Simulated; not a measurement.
Reactions of `C[O][AlH][GeH3]`.

Program: an electronic-structure code. Geometries: PBE0-D4/def2-TZVP. ΔE: electronic, gas phase. CCSD(T)/CBS adds triple-zeta CCSD(T) − MP2 to the extrapolated MP2 energy (def2 sets, frozen cores). This one scheme is used for every species, atoms too. Functionals use def2-TZVPP. No spin–orbit coupling; open shells (•) take unrestricted orbitals. Spin–orbit coupling would lower the free atoms: a little for Al, C, O; clearly for Ge. For Ga, Ge outer-core shells are correlated without core-valence functions, so the limit isn't a true one: a few kJ/mol of doubt a bond, and 10 to 20 or more in all where bonds break to atoms. Scalar relativity is left out up to krypton. One conformer a species, not always the lowest.

```tsv
reaction	CCSD(T)/CBS(def2) (kJ/mol)
`C[O][AlH][GeH3]` + `CS[SiH](O)O` → `C[S][AlH][GeH3]` + `CO[SiH](O)O`	-32
`C[O][AlH][GeH3]` + `FC[CH2][GeH2][F]` → `C[O][AlH][CH2]F` + `[F][GeH2][CH2][GeH3]`	29
`C[O][AlH][GeH3]` → Al• + C• + Ge• + 7 H• + O•	3515
`C[O][AlH][GeH3]` + NH₃ → `C[O][AlH][NH2]` + GeH₄	-62
`C[O][AlH][GeH3]` + `[F][GaH][Cl]` → `C[O][AlH2]` + `[F][Ga]([Cl])[GeH3]`	-17
`C[O][AlH][GeH3]` + `BN` → `B[NH][AlH][O]C` + GeH₄	-43
`C[O][AlH][GeH3]` + `F[SiH]1CN1` → `F[SiH]1C[N]1[GeH3]` + `C[O][AlH2]`	7
`C[O][AlH][GeH3]` + `ClCCl` → `C[O][AlH][Cl]` + `Cl[CH2][GeH3]`	?
`C[O][AlH][GeH3]` + HCl → `[Cl][AlH][GeH3]` + CH₃OH	?
`C[O][AlH][GeH3]` + `CC[SiH3]` → `[SiH3][AlH][GeH3]` + `CCOC`	?
```

(1) Fill in the missing values. (An estimate is asked.)

Largest T1 diagnostic: 0.018, for Al•.

Answers

(1) The calculation gave: `C[O][AlH][GeH3]` + `ClCCl` → `C[O][AlH][Cl]` + `Cl[CH2][GeH3]`: -195.6 kJ/mol; `C[O][AlH][GeH3]` + HCl → `[Cl][AlH][GeH3]` + CH₃OH: -29.4 kJ/mol; `C[O][AlH][GeH3]` + `CC[SiH3]` → `[SiH3][AlH][GeH3]` + `CCOC`: +190.5 kJ/mol.

Wall times of runs on species here (2 to 12 atoms): PBE0-D4/def2-TZVPP single point (26 runs), 0.2 to 13 s each on 2 to 4 threads; CCSD(T)/def2-TZVPP single point (26 runs), 0.25 s to 5.7 min each on 2 to 4 threads, plus one NVIDIA H100 GPU for 2 of the runs. They ran on various AMD EPYC, Arm Neoverse and Intel Xeon processors (where recorded). Some hosts and some GPUs were shared, and the program was a development build.
